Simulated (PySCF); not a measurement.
Match the calculated data to a structure.

All candidates are C3H6Se.

- Valence photoelectron: vertical ionisation energy: 8.14 eV [ΔSCF B3LYP/def2-SVPD]
- Polarisability: 68.0 au [B3LYP/def2-SVPD]
- UV, strongest line: among the 10 lowest singlet transitions: S2 at 5.29 eV (234 nm, f = 0.216) [TDDFT B3LYP/def2-SVPD]
- Dipole: 1.05 D [B3LYP/def2-SVPD]
- 13C NMR: chemical shifts (computed TMS as zero) by class: 150.0 (1 C), 120.1 (1 C), 9.8 (1 C) ppm [GIAO HF/pcSseg-2]
- Triplet: lowest triplet excitation (Tamm–Dancoff): 3.78 eV [TDA B3LYP/def2-SVPD]
- Rotational structure: rotational constants A, B, C: 8.028, 3.766, 2.607 GHz [PBE0-D3(BJ)/def2-SVP]
- Couplings: largest of the computed one-bond spin–spin couplings (means over like bonds): 13C–1H +177.6, 13C–1H +173.1, 13C–1H +168.5, 13C–1H +149.0 (×3), 13C–13C +80.5 Hz [B3LYP/pcJ-1 (pcSseg-1 on Se), spin–dipole term left out]
- NMR, other nuclei: isotropic shieldings of nuclei other than C and H, by class: 1762 (1 Se) ppm [GIAO HF/pcSseg-2]

Gas-phase values; electronic properties from PySCF, density fitting. Levels stand in brackets. Geometry: PBE0-D3(BJ)/def2-SVP, one conformer, isolated molecule. Relativistic effects, spin–orbit coupling among them, are left out although an element past zinc is present. NMR values are class means; diastereotopic atoms form classes of their own.

Task: Which candidate is it?
A. `C=C[Se]C`
B. `C1C[Se]C1`
C. `CC(C)=[Se]`

Result: A. It is `C=C[Se]C`. Numbering: `[CH2:1]=[CH:2][Se:3][CH3:4]`. 3 carbons fall into 3 classes; from least to most shielded: alkene CH carbon [C2] (150.0 ppm), terminal =CH2 carbon [C1] (120.1 ppm), sp3 carbon bound to selenium [C4] (9.8 ppm). The other shieldings belong to: 1762 ppm, selenium bonded to 2 C [Se3]. The couplings run between: +177.6 Hz, alkene CH carbon [C2] and its hydrogen; +173.1 Hz, terminal =CH2 carbon [C1] and its hydrogen; +168.5 Hz, terminal =CH2 carbon [C1] and its hydrogen; +149.0 Hz, sp3 carbon bound to selenium [C4] and its hydrogen (with 2 like pairs); +80.5 Hz, terminal =CH2 carbon [C1] and alkene CH carbon [C2]. The first electron is taken from the HOMO, whose largest Löwdin shares are 0.55 on the selenium bonded to 2 C, 0.17 on the terminal =CH2 carbon, 0.15 on the alkene CH carbon and 0.07 on the sp3 carbon bound to selenium. By its constants the optimised geometry is an asymmetric top. NMR values of atoms bound to Se lack the spin–orbit term that these neighbours bring.

The others, at the same levels:
- `C1C[Se]C1` fails: its computed vertical ionisation energy is 8.32 eV (against 8.14 eV), lowest triplet excitation (Tamm–Dancoff) is 3.32 eV (against 3.78 eV) and strongest line among the 10 lowest singlet transitions is S4 at 5.85 eV (212 nm, f = 0.040) (against S2 at 5.29 eV).
- `CC(C)=[Se]` fails: its computed lowest triplet excitation (Tamm–Dancoff) is 1.73 eV (against 3.78 eV), strongest line among the 10 lowest singlet transitions is S2 at 5.08 eV (244 nm, f = 0.250) (against S2 at 5.29 eV) and static isotropic polarisability is 70.0 au (against 68.0 au).

Each candidate is one conformer, not necessarily the lowest. Dipoles, sizes and rotational constants follow the conformer. The torsions of the flexible species, by atom-mapped SMILES:
- `[CH2:1]=[CH:2][Se:3][CH3:4]`: C1–C2–Se3–C4 -1°

Run times: 6 timed runs behind this (inputs of 10 atoms) took 16 to 41 s of wall time each (median 23 s), on one thread of Arm Neoverse V2 (where recorded). Among them: HF/pcSseg-2 NMR shielding, 16 s; PBE0-D3(BJ)/def2-SVP geometry optimisation, 21 s; TDDFT B3LYP/def2-SVPD (3 runs), 25 to 41 s each. The times give a sense of scale, and aren't a controlled comparison. Some hosts were shared, so the times are rough.
